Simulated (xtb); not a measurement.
xtb input (GFN2-xTB):

```bash
xtb mol.xyz --gfn 2 --ohess tight --chrg 0 --uhf 0
```
mol.xyz:
```
2

I      0.75271750    -0.00962628     0.01408865
H     -0.79269470     0.02108439     0.02767723
```

Output:

```
-----------------------------------------------------------
     |                   =====================                   |
     |                           x T B                           |
     |                   =====================                   |
     |                         S. Grimme                         |
     |          Mulliken Center for Theoretical Chemistry        |
     |                    University of Bonn                     |
      -----------------------------------------------------------

   xtb is free software: you can redistribute it and/or modify it under
   the terms of the GNU Lesser General Public License as published by
   the Free Software Foundation, either version 3 of the License, or
   (at your option) any later version.

   xtb is distributed in the hope that it will be useful,
   but WITHOUT ANY WARRANTY; without even the implied warranty of
   MERCHANTABILITY or FITNESS FOR A PARTICULAR PURPOSE.  See the
   GNU Lesser General Public License for more details.

   Cite this work as:
   * C. Bannwarth, E. Caldeweyher, S. Ehlert, A. Hansen, P. Pracht,
     J. Seibert, S. Spicher, S. Grimme, WIREs Comput. Mol. Sci., 2020, 11,
     e01493. DOI: 10.1002/wcms.1493

   for GFN2-xTB:
   * C. Bannwarth, S. Ehlert and S. Grimme., J. Chem. Theory Comput., 2019,
     15, 1652-1671. DOI: 10.1021/acs.jctc.8b01176
   for GFN1-xTB:
   * S. Grimme, C. Bannwarth, P. Shushkov, J. Chem. Theory Comput., 2017,
     13, 1989-2009. DOI: 10.1021/acs.jctc.7b00118
   for GFN0-xTB:
   * P. Pracht, E. Caldeweyher, S. Ehlert, S. Grimme, ChemRxiv, 2019, preprint.
     DOI: 10.26434/chemrxiv.8326202.v1
   for GFN-FF:
   * S. Spicher and S. Grimme, Angew. Chem. Int. Ed., 2020, 59, 15665-15673.
     DOI: 10.1002/anie.202004239

   for ALPB and GBSA implicit solvation:
   * S. Ehlert, M. Stahn, S. Spicher, S. Grimme, J. Chem. Theory Comput.,
     2021, 17, 4250-4261. DOI: 10.1021/acs.jctc.1c00471

   for ddCOSMO and CPCM-X implicit solvation:
   * M. Stahn, S. Ehlert, S. Grimme, J. Phys. Chem. A,
     2023, XX, XXXX-XXXX. DOI: 10.1021/acs.jpca.3c04382

   for DFT-D4:
   * E. Caldeweyher, C. Bannwarth and S. Grimme, J. Chem. Phys., 2017,
     147, 034112. DOI: 10.1063/1.4993215
   * E. Caldeweyher, S. Ehlert, A. Hansen, H. Neugebauer, S. Spicher,
     C. Bannwarth and S. Grimme, J. Chem. Phys., 2019, 150, 154122.
     DOI: 10.1063/1.5090222
   * E. Caldeweyher, J.-M. Mewes, S. Ehlert and S. Grimme, Phys. Chem. Chem. Phys.
     2020, 22, 8499-8512. DOI: 10.1039/D0CP00502A

   for sTDA-xTB:
   * S. Grimme and C. Bannwarth, J. Chem. Phys., 2016, 145, 054103.
     DOI: 10.1063/1.4959605

   in the mass-spec context:
   * V. Asgeirsson, C. Bauer and S. Grimme, Chem. Sci., 2017, 8, 4879.
[...]
Topologies differ in total number of bonds
Writing topology from bond orders to xtbtopo.mol

molecular dipole:
                 x           y           z       tot (Debye)
 q only:       -0.565       0.011       0.005
   full:       -0.974       0.019       0.009       2.476
molecular quadrupole (traceless):
                xx          xy          yy          xz          yz          zz
 q only:        0.042      -0.010      -0.021      -0.034       0.001      -0.021
  q+dip:       -0.429      -0.002       0.214      -0.052       0.001       0.215
   full:        0.794      -0.038      -0.397      -0.068       0.001      -0.397

           -------------------------------------------------
          |                Geometry Summary                 |
           -------------------------------------------------

      molecular mass/u    :      127.9124126
   center of mass at/Å    :        0.7529303      -0.0096344       0.0140842
  moments of inertia/u·Å² :        0.1746435E-15   0.2467913E+01   0.2467913E+01
Molecule has the following symmetry elements: (Cinf) (sigma)
It seems to be the Cinfv point group
rotational constants/cm⁻¹ :        0.9652596E+17   0.6830723E+01   0.6830723E+01

 * 1 selected distances

     #   Z          #   Z                                           value/Å
     0   0          0   0                                         0.0000000 (max)

 * 0 distinct bonds (by element types)

   Z      Z             #   av. dist./Å        max./Å        min./Å

           -------------------------------------------------
          |               Frequency Printout                |
           -------------------------------------------------
 vibrational frequencies (cm⁻¹)
eigval :        0.00     0.00     0.00     0.00     0.00  2374.34
 reduced masses (amu)
   1:  2.00   2:  2.00   3:125.91   4:125.91   5:125.91   6:  2.00
 IR intensities (km·mol⁻¹)
   1:104.54   2:104.50   3:  0.00   4:  0.00   5:  0.00   6:411.84
 Raman intensities (Ä⁴*amu⁻¹)
   1:  0.00   2:  0.00   3:  0.00   4:  0.00   5:  0.00   6:  0.00
 output can be read by thermo (or use thermo option).
 writing <g98.out> molden fake output.
 recommended (thermochemical) frequency scaling factor: 1.0
           -------------------------------------------------
          |             Thermodynamic Functions             |
           -------------------------------------------------

cin symmetry found (for desy threshold:  0.10E+00) used in thermo

          ...................................................
          :                      SETUP                      :
          :.................................................:
          :  # frequencies                           1      :
          :  # imaginary freq.                       0      :
          :  linear?                              true      :
          :  only rotor calc.                    false      :
          :  symmetry                              cin      :
          :  rotational number                       1      :
          :  scaling factor                  1.0000000      :
          :  rotor cutoff                   50.0000000 cm⁻¹ :
          :  imag. cutoff                  -20.0000000 cm⁻¹ :
          :.................................................:

    mode    ω/cm⁻¹     T·S(HO)/kcal·mol⁻¹    T·S(FR)/kcal·mol⁻¹   T·S(vib)
   ------------------------------------------------------------------------
   ------------------------------------------------------------------------

   temp. (K)  partition function   enthalpy   heat capacity  entropy
                                   cal/mol     cal/K/mol   cal/K/mol   J/K/mol
 298.15  VIB   1.00                    0.072      0.003      0.000
         ROT   30.3                  592.502      1.987      8.769
         INT   30.3                  592.573      1.990      8.769
         TR   0.140E+28             1481.254      4.968     40.433
         TOT                        2073.8272     6.9582    49.2022   205.8622

       T/K    H(0)-H(T)+PV         H(T)/Eh          T*S/Eh         G(T)/Eh
   ------------------------------------------------------------------------
    298.15    0.330485E-02    0.871400E-02    0.233776E-01   -0.146636E-01
   ------------------------------------------------------------------------

         :::::::::::::::::::::::::::::::::::::::::::::::::::::
         ::                  THERMODYNAMIC                  ::
         :::::::::::::::::::::::::::::::::::::::::::::::::::::
         :: total free energy          -4.339638728714 Eh   ::
         ::.................................................::
         :: total energy               -4.324975159076 Eh   ::
         :: zero point energy           0.005409148655 Eh   ::
         :: G(RRHO) w/o ZPVE           -0.020072718294 Eh   ::
         :: G(RRHO) contrib.           -0.014663569639 Eh   ::
         :::::::::::::::::::::::::::::::::::::::::::::::::::::

optimized geometry written to: xtbopt.xyz

           -------------------------------------------------
          | TOTAL ENERGY               -4.324975159076 Eh   |
          | TOTAL ENTHALPY             -4.316261156374 Eh   |
          | TOTAL FREE ENERGY          -4.339638728714 Eh   |
Note: The following floating-point exceptions are signalling: IEEE_DENORMAL
normal termination of xtb
          | GRADIENT NORM               0.000237535361 Eh/α |
          | HOMO-LUMO GAP               6.428356100031 eV   |
           -------------------------------------------------

------------------------------------------------------------------------
------------------------------------------------------------------------
 total:
 SCF:
 ANC optimizer:
 analytical hessian:
```
